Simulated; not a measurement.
In9P8⁺. Total charge 1; singlet. Geometry PBE-D4/def2-SVP, basis def2-TZVP.

```xyz
17

In    1.9065   -2.3553    1.4505
In   -2.9433   -2.6065   -1.1043
In    1.8661    2.6235   -1.6368
In   -3.0417    0.7322   -0.4045
In   -0.5965    2.5464    0.9330
In    0.8557   -5.2228    0.7643
In    2.8090    2.7123    1.7596
In    2.8657   -0.4276   -1.8381
In   -0.9759   -0.6540    2.0647
P    -2.4051    1.4028    2.2674
P    -1.1773    2.3657   -1.8170
P    -1.1092   -3.0714    1.0803
P    -0.2662   -0.5414   -0.8596
P     1.2383    0.2179    0.5999
P     1.0141    4.3006    0.2741
P    -0.0800    0.7642   -2.7002
P     0.0399   -2.7865   -0.8331
```

| run | HOMO (eV) | LUMO (eV) |
| --- | --- | --- |
| A | -7.39 | -6.60 |
| B | -7.61 | -6.85 |
| C | -7.57 | -6.67 |
| D | -7.96 | -6.10 |

In the def2 sets In takes a core potential; there is no spin–orbit coupling. Single mean-field runs in def2-TZVP are fitted with def2-universal-jkfit. Another isomer (singlet) lies 2.11 eV lower at PBE0-D4/def2-TZVP; other spin states weren't run for this one.

Problem. The runs used LDA (SPW92), PBE, PBE0, r2SCAN. Estimate which is which.

Solution. A PBE (0 % exact exchange); B LDA (SPW92) (0 % exact exchange); C r2SCAN (0 % exact exchange); D PBE0 (25 % exact exchange). Exact exchange lowers occupied and raises empty levels; among semilocal functionals meta-GGAs tend to open the gap a little, and such runs are hard to tell apart. The gap grows from 0.76 eV (LDA (SPW92)) to 1.86 eV (PBE0). The restricted singlet is unstable towards broken spin symmetry in Hartree–Fock (as tested in another run); at PBE-D4/def2-TZVP, LDA (SPW92)/def2-TZVP, r2SCAN-D4/def2-TZVP, PBE0-D4/def2-TZVP this wasn't settled.

Cost: 4 timed runs behind this (inputs of 17 atoms) needed 11 to 14 s of wall time each, on one NVIDIA H100 GPU, with 2 threads of AMD EPYC 7R13. Among them: PBE0-D4/def2-TZVP single point, 13 s; r2SCAN-D4/def2-TZVP single point, 13 s; PBE-D4/def2-TZVP single point, 14 s. The times give a sense of scale, and aren't a controlled comparison. The hosts and some GPUs were shared, and the program was a development build.
